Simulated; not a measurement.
Relative stability

The two ends of one reaction step of CH4AlCl2F, singlet (PBE0-D4/def2-TZVP).

A:

| atom | x (Å) | y (Å) | z (Å) |
| --- | --- | --- | --- |
| Al1 | 0.3085 | -1.3370 | 0.3301 |
| C2 | -0.2074 | 1.1771 | -0.3301 |
| Cl3 | -1.3789 | -2.0807 | -0.6279 |
| Cl4 | 0.3485 | -1.1538 | 2.4014 |
| H5 | 0.6474 | 0.6274 | -0.7457 |
| F6 | 1.7442 | -1.3839 | -0.4650 |
| H7 | -0.6726 | 0.7267 | 0.5559 |
| H8 | -0.9649 | 1.2772 | -1.1034 |
| H9 | 0.1753 | 2.1470 | -0.0152 |

B:

Al1  (-0.208, -0.806, 0.402)
C2  (-0.495, 1.077, 0.021)
Cl3  (-1.385, -2.253, -0.571)
Cl4  (0.652, -1.374, 2.236)
H5  (1.669, -0.108, -1.170)
F6  (1.496, -0.941, -0.792)
H7  (-1.381, 1.425, 0.559)
H8  (-0.683, 1.272, -1.040)
H9  (0.335, 1.709, 0.354)
(Å)

Program: an electronic-structure code. Basis: def2-TZVPP. Cores are frozen in the correlated methods. B3LYP uses VWN-RPA correlation.

Problem. Which structure is lower at CCSD(T), and by how much? (To be estimated.)

Solution. Computed: A, by 34.84 kcal/mol (electronic energy, against the other). By their contacts, A is a complex of AlCl₂F ([F][Al]([Cl])[Cl]) + CH₄ and B is CH₄AlCl₂F ([CH3][Al]([FH])([Cl])[Cl]).

All methods give the same order:

| method | E(B) − E(A) (kcal/mol) |
| --- | --- |
| SPW92 | 32.33 |
| PBE-D4 | 33.72 |
| BLYP-D4 | 36.03 |
| r2SCAN-D4 | 35.61 |
| B97M-V | 35.84 |
| PBE0-D4 | 33.71 |
| B3LYP-D4 | 35.89 |
| r2SCAN0-D4 | 35.16 |
| BHLYP-D4 | 36.23 |
| CAM-B3LYP-D4 | 35.75 |
| wB97X-V | 34.91 |
| wB97M-V | 34.34 |
| B2PLYP | 35.86 |
| PBE-QIDH | 34.40 |
| RPA on PBE | 34.61 |
| HF | 37.10 |
| MP2 | 35.12 |
| CCSD | 35.13 |
| CCSD(T) | 34.84 |

The T1 diagnostic stays at or below 0.010.

Labels in which every atom is bracketed show which atoms are joined, not bond orders.

For scale, one of the runs: CCSD(T)/def2-TZVPP, 244 basis functions, launched by `dft run in.yaml --threads 4 --pin off --events-out ev --progress --plain --max-ram 9574MiB`. The run took 2.3 min on 4 CPU threads of an Arm Neoverse V1 (shared host), with 4.6 GiB of host memory at its peak.
